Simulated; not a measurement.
Consider the substitution at a C–Sn bond: `O[CH2][SnH2][SH]` + `BO` → `BOCO` + `[SH][SnH3]`.

Program: an electronic-structure code. Geometries: PBE0-D4/def2-TZVP. ΔE: electronic, gas phase. CBS: MP2 limit from def2 TZ/QZ plus the TZ coupled-cluster correction, frozen cores. This one scheme is used for every species. DFT in def2-TZVPP. B3LYP here is the variant with VWN-RPA as its local correlation; programs differ in this. Elements past krypton have def2 core potentials. For Sn outer-core shells are correlated without core-valence functions, which leaves a few kJ/mol of doubt a bond. One conformer a species, not always the lowest.

```
             level  ΔE (kcal/mol)  difference from CCSD(T)/CBS
         r2SCAN-D4            5.3                         -1.8
               PBE            6.0                         -1.1
             B3LYP            3.8                         -3.3
     HF/def2-TZVPP           -1.9                         -9.0
    MP2/def2-TZVPP            7.2                          0.1
SCS-MP2/def2-TZVPP            5.3                         -1.8
   CCSD/def2-TZVPP            4.1                         -3.0
CCSD(T)/def2-TZVPP            5.0                         -2.1
     MP2/CBS(def2)            9.2                          2.1
    CCSD/CBS(def2)            6.2                         -0.9
       CCSD(T)/CBS            7.1                            0
```

Largest T1 diagnostic among the species: 0.014.

In def2-TZVPP, CCSD(T) changes the Hartree–Fock value by +6.9 kcal/mol (the triples alone add +0.9 kcal/mol) and MP2 changes it by +9.0 kcal/mol. The D4 term adds +1.4 kcal/mol with B3LYP and +0.8 kcal/mol with PBE0; it sums over pairs of atoms, weighted by their polarisabilities, and B3LYP, whose exchange is more repulsive, gets the larger term.

CCSD(T)/CBS has its own doubt, a few kJ/mol and more with outer-core shells, so smaller differences from it don't rank the levels.

Wall times of runs on species here (5 to 10 atoms): PBE0-D4/def2-TZVPP single point (4 runs), 0.65 to 3.2 s each on 2 to 4 threads; r2SCAN-D4/def2-TZVPP single point (4 runs), 1.5 to 5.5 s each on 2 to 4 threads; PBE0-D4/def2-TZVP relaxation (4 runs), 3.9 to 43 s each on 2 to 4 threads; PBE0-D4/def2-TZVP vibrational analysis (3 runs), 13 s to 2 min each on 2 threads; CCSD(T)/def2-TZVPP single point (4 runs), 2.5 s to 2.9 min each on 2 to 4 threads. They ran on Arm Neoverse V2 or Intel Xeon Platinum 8375C (where recorded). Some hosts were shared, and the program was a development build.
